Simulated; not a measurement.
# Cost against result

Saddle point of CH9NSi2, closed shell (CH₉NSi₂ ([CH3][NH][SiH2][SiH3]) → Si₂H₄ ([SiH][SiH3]) + CH₅N ([CH3][NH2]) (still joined by a long Si–N bond); bonds formed: N2–H4; bonds broken: Si1–H4; bonds weakened to dative contacts: Si1–N2), PBE0-D4/def2-TZVP structure:

```xyz
13
angstrom
Si 0.0393 -0.1607 1.3663
N -0.4644 1.2958 0.2774
C 0.2368 1.4658 -0.9732
H 0.4493 1.3926 1.3238
H -1.1992 -0.3269 2.1933
Si 0.2092 -2.1172 0.0688
H -1.4147 1.6446 0.2846
H 1.2952 1.2276 -0.8113
H -0.1310 0.7873 -1.7526
H 0.1715 2.4939 -1.3370
H 0.5849 -3.2499 0.9605
H -1.0537 -2.4793 -0.6401
H 1.2767 -1.9737 -0.9607
```

Barriers are electronic and count from the start structure reached by relaxing down the imaginary mode.

Program: an electronic-structure code. Basis: as named in each row. Cores are frozen in the correlated methods. B3LYP uses VWN-RPA correlation. Extrapolation: Hartree–Fock as exp(−7.88 √X), correlation as X^−2.97.

Times are rough, for one single point on 4 threads of a shared host (Intel Xeon).

The estimate by CCSD(T) at an estimated basis limit (MP2 extrapolated from triple and quadruple zeta, plus CCSD(T) − MP2 in triple zeta) is 2.940 eV.

```tsv
method	basis	time (s)	barrier (eV)	method less estimate
HF	STO-3G	under 1	4.687	1.747
PBE-D4	STO-3G	under 1	3.056	0.116
SPW92	def2-SVP	1	2.239	-0.701
B3LYP-D4	6-31G	2	2.431	-0.508
PBE-D4	def2-SVP	2	2.408	-0.532
PBE0-D4	def2-SVP	2	2.694	-0.246
SPW92	def2-TZVPP	3	2.336	-0.604
PBE-D4	def2-TZVPP	4	2.497	-0.443
BLYP-D4	def2-TZVPP	4	2.648	-0.292
wB97M-V	def2-SVP	6	2.824	-0.116
PBE0-D4	def2-TZVPP	6	2.781	-0.159
B3LYP-D4	def2-TZVPP	6	2.869	-0.070
BHLYP-D4	def2-TZVPP	6	3.207	0.267
CCSD(T)	def2-SVP	7	2.898	-0.042
r2SCAN-D4	def2-TZVPP	7	2.723	-0.217
CAM-B3LYP-D4	def2-TZVPP	8	3.009	0.069
r2SCAN0-D4	def2-TZVPP	8	2.919	-0.021
RPA on PBE	def2-TZVPP	10	2.873	-0.067
B2PLYP	def2-TZVPP	12	2.927	-0.012
PBE-QIDH	def2-TZVPP	13	2.977	0.037
B97M-V	def2-TZVPP	14	2.776	-0.163
wB97X-V	def2-TZVPP	14	3.032	0.093
wB97M-V	def2-TZVPP	14	2.930	-0.010
MP2	def2-QZVPP	58	2.936	-0.003
CCSD(T)	def2-TZVPP	170	2.940	0.000
```

All methods are single points on the PBE0-D4 structures.

No T1 diagnostic of these runs exceeds 0.015. The restricted Hartree–Fock reference is unstable towards an unrestricted one at one or more of these structures.

Losses and insertions of silylenes and their heavier kin drive the gas-phase chemistry of silicon and germanium vapour deposition.

Labels in which every atom is bracketed show which atoms are joined, not bond orders.
